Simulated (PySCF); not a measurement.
## Nuclear quadrupole coupling in NbCpOCl2

Species: NbCpOCl2, C5H5Cl2NbO (singlet state).
Structure used (PBE0-D3(BJ)/def2-SVP), in Å, numbered top down from 1:
```
atom  x, y, z in Å
Nb1    0.1955   -0.0102   -1.3298
C2    -1.2420   -0.0974    0.7764
C3    -0.5092    1.1081    0.7816
C4     0.8770    0.7863    0.8313
C5     0.9949   -0.6234    0.8520
C6    -0.3158   -1.1685    0.7967
H7    -2.3240   -0.1909    0.6931
H8    -0.9276    2.1118    0.7284
H9     1.7041    1.4954    0.8329
H10    1.9263   -1.1877    0.8669
H11   -0.5646   -2.2282    0.7677
O12    1.7832   -0.0126   -1.9114
Cl13  -0.8074    1.8269   -2.3292
Cl14  -0.8098   -1.8534   -2.3133
```

Field gradients from the PBE0/pcSseg-1 (def2-TZVP on Nb) density (PySCF, non-relativistic but for the core potentials past Kr), principal values in atomic units, ordered |Vxx| ≤ |Vyy| ≤ |Vzz|:

```tsv
atom	Vxx	Vyy	Vzz
O12	0.2679	0.3278	-0.5957
Cl13	-0.1869	-0.9146	1.1015
Cl14	-0.1856	-0.9135	1.0992
```

Q: Find the asymmetry η = (Vxx − Vyy)/Vzz and the couplings χ = eQV/h (234.96 MHz × Q in barn × V in au), with Q(17O) = −0.0256 b, Q(35Cl) = −0.0817 b.

A: 
```json
{"atom": "O12", "environment": "oxygen bonded to Nb", "nucleus": "17O", "η": "0.10", "χzz (MHz)": "3.583", "χxx (MHz)": "-1.612", "χyy (MHz)": "-1.972"}
{"atom": "Cl13", "environment": "chlorine bonded to Nb", "nucleus": "35Cl", "η": "0.66", "χzz (MHz)": "-21.14", "χxx (MHz)": "3.59", "χyy (MHz)": "17.56"}
{"atom": "Cl14", "environment": "chlorine bonded to Nb", "nucleus": "35Cl", "η": "0.66", "χzz (MHz)": "-21.10", "χxx (MHz)": "3.56", "χyy (MHz)": "17.54"}
```

Q: What is Vzz at Cl13 in SI units (1 au = 9.71736 × 10²¹ V/m²)?

A: 1.1015 au = 10.704 × 10²¹ V/m².

Q: And the gradient at the other heavy atoms, for which no coupling is worked out here?

A: 
```csv
atom,environment,Vzz (au),η
C2,"carbon bonded to 2 C, Nb and H",0.249,0.20
C3,"carbon bonded to 2 C, Nb and H",0.326,0.19
C4,"carbon bonded to 2 C, Nb and H",0.259,0.25
C5,"carbon bonded to 2 C, Nb and H",0.265,0.25
C6,"carbon bonded to 2 C, Nb and H",0.324,0.18
```

Q: What couplings would deuterons (Q(2H) = 0.00286 b) have in place of the hydrogens, at this geometry?

A: 
```
atom  bonded to  bond length (Å)  Vzz (au)     η  χzz (kHz)
  H7         C2            1.089    0.3100  0.06        208
  H8         C3            1.089    0.3085  0.05        207
  H9         C4            1.089    0.3089  0.06        208
 H10         C5            1.089    0.3091  0.06        208
 H11         C6            1.089    0.3084  0.05        207
```

Isolated species at its PBE0-D3(BJ)/def2-SVP geometry, gas phase. Atoms past krypton carry effective core potentials; spin–orbit coupling is left out. With a basis this small, the couplings can be 20 % off.

The PBE0/pcSseg-1 Nb:def2-TZVP NMR shielding run behind this (14 atoms in its input) needed 89 s of wall time on one thread of Arm Neoverse N1, with a peak memory of 1.2 GiB. The host was shared with other jobs, which can slow a run.
